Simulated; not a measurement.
**Molecular dynamics of CAlClFN**

input.yaml

```yaml
crystal:
  periodic: [false, false, false]
  atoms:
    - { symbol: "N", position_ang: [1.272071, -1.365483, 1.59143] }
    - { symbol: C, position_ang: [0.645694, -0.74238, 0.827145] }
    - { symbol: Al, position_ang: [-0.359742, 0.26802, -0.433994] }
    - { symbol: F, position_ang: [-1.585774, -0.482109, -1.235207] }
    - { symbol: Cl, position_ang: [0.07755, 2.248353, -0.790774] }
basis:
  gaussian: { orbitals: def2-SVP }
hamiltonian:
  xc: lda
md:
  timestep: 12.0
  n_steps: 40
  ensemble: nvt_nose_hoover
  temperature: 500.0
  initial_velocities: maxwell_boltzmann
  seed: 863794
  nose_hoover: { tau: 100.0, chain_length: 5 }
scf:
  lower_state_search: "off"
```

Run as:

```bash
$ dft run input.yaml --threads 1 --pin off --max-ram 2048MiB --backend cpu --events-out ev --progress --plain --runs-dir out
```

It starts from a relaxed structure.

Output, in part (step lines, the closing report, with atoms numbered from 0):

```
md step     0: t =     0.00 fs  T =   500.0 K  F+E_penalty+E_count = -24248.85916334 eV  E_kin = 0.193890 eV  conserved = -24248.66527334 eV  (16 SCF iters)
md step     1: t =    12.00 fs  T =  7185.5 K  F+E_penalty+E_count = -24247.83473321 eV  E_kin = 2.786403 eV  conserved = -24244.90423237 eV  (26 SCF iters)
md step     2: t =    24.00 fs  T = 112096.2 K  F+E_penalty+E_count = -24241.31295518 eV  E_kin = 43.468677 eV  conserved = -24056.18578386 eV  (39 SCF iters)
md step     3: t =    36.00 fs  T = 106494.4 K  F+E_penalty+E_count = -24229.50410323 eV  E_kin = 41.296415 eV  conserved = -23859.16005311 eV  (285 SCF iters)
md step     4: t =    48.00 fs  T = 17728.5 K  F+E_penalty+E_count = -24229.12920510 eV  E_kin = 6.874752 eV  conserved = -23859.50378375 eV  (175 SCF iters)
md step     5: t =    60.00 fs  T =  6106.9 K  F+E_penalty+E_count = -24228.37761955 eV  E_kin = 2.368138 eV  conserved = -23858.93996168 eV  (180 SCF iters)
md step     6: t =    72.00 fs  T =  4422.6 K  F+E_penalty+E_count = -24227.42044865 eV  E_kin = 1.714993 eV  conserved = -23857.18136483 eV  (212 SCF iters)
md step     7: t =    84.00 fs  T =  1612.1 K  F+E_penalty+E_count = -24226.95652262 eV  E_kin = 0.625157 eV  conserved = -23857.14304479 eV  (108 SCF iters)
md step     8: t =    96.00 fs  T =  4082.6 K  F+E_penalty+E_count = -24228.66799566 eV  E_kin = 1.583157 eV  conserved = -23857.33349111 eV  (180 SCF iters)
md step     9: t =   108.00 fs  T = 51481.9 K  F+E_penalty+E_count = -24219.37177677 eV  E_kin = 19.963643 eV  conserved = -23806.00333562 eV  (177 SCF iters)
md step    10: t =   120.00 fs  T = 82464.5 K  F+E_penalty+E_count = -24224.03866442 eV  E_kin = 31.978101 eV  conserved = -23698.26135060 eV  (422 SCF iters)
md step    11: t =   132.00 fs  T = 14785.7 K  F+E_penalty+E_count = -24223.21050153 eV  E_kin = 5.733593 eV  conserved = -23698.14156549 eV  (347 SCF iters)
md step    12: t =   144.00 fs  T =  5024.1 K  F+E_penalty+E_count = -24222.92924871 eV  E_kin = 1.948237 eV  conserved = -23698.14078833 eV  (241 SCF iters)
md step    13: t =   156.00 fs  T =  2826.5 K  F+E_penalty+E_count = -24223.10452395 eV  E_kin = 1.096073 eV  conserved = -23698.13998108 eV  (147 SCF iters)
md step    14: t =   168.00 fs  T =  2589.4 K  F+E_penalty+E_count = -24223.62100054 eV  E_kin = 1.004121 eV  conserved = -23698.16421569 eV  (210 SCF iters)
md step    15: t =   180.00 fs  T =  2015.6 K  F+E_penalty+E_count = -24223.99388338 eV  E_kin = 0.781597 eV  conserved = -23698.32533575 eV  (189 SCF iters)
md step    16: t =   192.00 fs  T =   775.1 K  F+E_penalty+E_count = -24223.39796894 eV  E_kin = 0.300586 eV  conserved = -23697.98446559 eV  (190 SCF iters)
md step    17: t =   204.00 fs  T =  1591.2 K  F+E_penalty+E_count = -24224.01440906 eV  E_kin = 0.617033 eV  conserved = -23698.11596385 eV  (188 SCF iters)
md step    18: t =   216.00 fs  T =   698.7 K  F+E_penalty+E_count = -24223.75620624 eV  E_kin = 0.270954 eV  conserved = -23698.05750172 eV  (194 SCF iters)
md step    19: t =   228.00 fs  T =   672.3 K  F+E_penalty+E_count = -24223.82339649 eV  E_kin = 0.260718 eV  conserved = -23698.05653159 eV  (209 SCF iters)
md step    20: t =   240.00 fs  T =  1349.5 K  F+E_penalty+E_count = -24224.21306325 eV  E_kin = 0.523307 eV  conserved = -23698.07655801 eV  (152 SCF iters)
md step    21: t =   252.00 fs  T =  1750.0 K  F+E_penalty+E_count = -24224.57760427 eV  E_kin = 0.678601 eV  conserved = -23698.11601878 eV  (150 SCF iters)
md step    22: t =   264.00 fs  T =  2227.8 K  F+E_penalty+E_count = -24224.83186621 eV  E_kin = 0.863901 eV  conserved = -23697.94214837 eV  (442 SCF iters)
md step    23: t =   276.00 fs  T =  3707.9 K  F+E_penalty+E_count = -24226.21752354 eV  E_kin = 1.437853 eV  conserved = -23698.32188507 eV  (402 SCF iters)
md step    24: t =   288.00 fs  T = 99359.0 K  F+E_penalty+E_count = -24210.81351039 eV  E_kin = 38.529425 eV  conserved = -23534.04898051 eV  (128 SCF iters)
md step    25: t =   300.00 fs  T = 184577.8 K  F+E_penalty+E_count = -24116.74902071 eV  E_kin = 71.575564 eV  conserved = -21157.56815111 eV  (1503 SCF iters)
md step    26: t =   312.00 fs  T = 162526.5 K  F+E_penalty+E_count = -24219.09953171 eV  E_kin = 63.024522 eV  conserved = -19085.74095496 eV  (3307 SCF iters)
md step    27: t =   324.00 fs  T = 14360.8 K  F+E_penalty+E_count = -24219.09151246 eV  E_kin = 5.568827 eV  conserved = -19085.74098514 eV  (1744 SCF iters)
md step    28: t =   336.00 fs  T =  4135.7 K  F+E_penalty+E_count = -24219.08814448 eV  E_kin = 1.603733 eV  conserved = -19085.74098616 eV  (258 SCF iters)
md step    29: t =   348.00 fs  T =  1771.4 K  F+E_penalty+E_count = -24219.08617431 eV  E_kin = 0.686900 eV  conserved = -19085.74098658 eV  (253 SCF iters)
md step    30: t =   360.00 fs  T =   931.1 K  F+E_penalty+E_count = -24219.08485549 eV  E_kin = 0.361078 eV  conserved = -19085.74098683 eV  (198 SCF iters)
md step    31: t =   372.00 fs  T =   556.0 K  F+E_penalty+E_count = -24219.08390660 eV  E_kin = 0.215596 eV  conserved = -19085.74098704 eV  (545 SCF iters)
md step    32: t =   384.00 fs  T =   362.7 K  F+E_penalty+E_count = -24219.08319410 eV  E_kin = 0.140642 eV  conserved = -19085.74098717 eV  (108 SCF iters)
md step    33: t =   396.00 fs  T =   252.8 K  F+E_penalty+E_count = -24219.08264541 eV  E_kin = 0.098037 eV  conserved = -19085.74098726 eV  (212 SCF iters)
md step    34: t =   408.00 fs  T =   185.7 K  F+E_penalty+E_count = -24219.08221720 eV  E_kin = 0.072028 eV  conserved = -19085.74098733 eV  (130 SCF iters)
md step    35: t =   420.00 fs  T =   142.6 K  F+E_penalty+E_count = -24219.08188199 eV  E_kin = 0.055281 eV  conserved = -19085.74098737 eV  (108 SCF iters)
md step    36: t =   432.00 fs  T =   113.6 K  F+E_penalty+E_count = -24219.08162155 eV  E_kin = 0.044057 eV  conserved = -19085.74098740 eV  (97 SCF iters)
md step    37: t =   444.00 fs  T =    93.6 K  F+E_penalty+E_count = -24219.08142343 eV  E_kin = 0.036314 eV  conserved = -19085.74098740 eV  (98 SCF iters)
md step    38: t =   456.00 fs  T =    79.6 K  F+E_penalty+E_count = -24219.08127906 eV  E_kin = 0.030871 eV  conserved = -19085.74098740 eV  (95 SCF iters)
md step    39: t =   468.00 fs  T =    69.7 K  F+E_penalty+E_count = -24219.08118254 eV  E_kin = 0.027021 eV  conserved = -19085.74098737 eV  (99 SCF iters)
md step    40: t =   480.00 fs  T =    62.7 K  F+E_penalty+E_count = -24219.08113000 eV  E_kin = 0.024325 eV  conserved = -19085.74098733 eV  (98 SCF iters)
Total energy: -24219.08118344 eV, -890.0348172087 hartree
Atom 0 at    -6.155788     3.901380    -6.272018 Å, force     0.001227     0.005936    -0.001337 eV/Å
Atom 1 at     5.911801    -5.925390     7.060616 Å, force    -0.010178    -0.004706    -0.006324 eV/Å
Atom 2 at     3.486965    15.604559    -3.550258 Å, force    -0.003727    -0.007187    -0.000035 eV/Å
Atom 3 at    -6.452554    -3.469421    -3.714988 Å, force    -0.001617     0.002708    -0.002417 eV/Å
Atom 4 at     0.908630    -8.148518     3.905039 Å, force     0.014295     0.003249     0.010113 eV/Å
Dipole moment:     4.265045     9.978404    -0.644056 e Å
```

The run went to its last step. The conserved energy changed by up to 1e+06 meV per atom, so the integration failed: the time step of 12 fs is too long for the fastest motions that this run met, and the later frames carry no physical meaning.

Parted: N1–C2 1.17 → 20.49 Å, C2–Al3 1.90 → 24.12 Å, Al3–F4 1.65 → 21.51 Å, Al3–Cl5 2.06 → 25.03 Å. It ends as Al + C + Cl + F + N. Pairs count as bonded within 1.25 times the sum of covalent radii (0.12 Å more for H–H).

Last frame:

```xyz
5
Properties=species:S:1:pos:R:3
N -6.156 3.901 -6.272
C 5.912 -5.925 7.061
Al 3.487 15.605 -3.550
F -6.453 -3.469 -3.715
Cl 0.909 -8.149 3.905
```

Time of the run: 5.4 min on 1 thread of Arm Neoverse V1, on a shared host, peak memory 0.13 GiB.
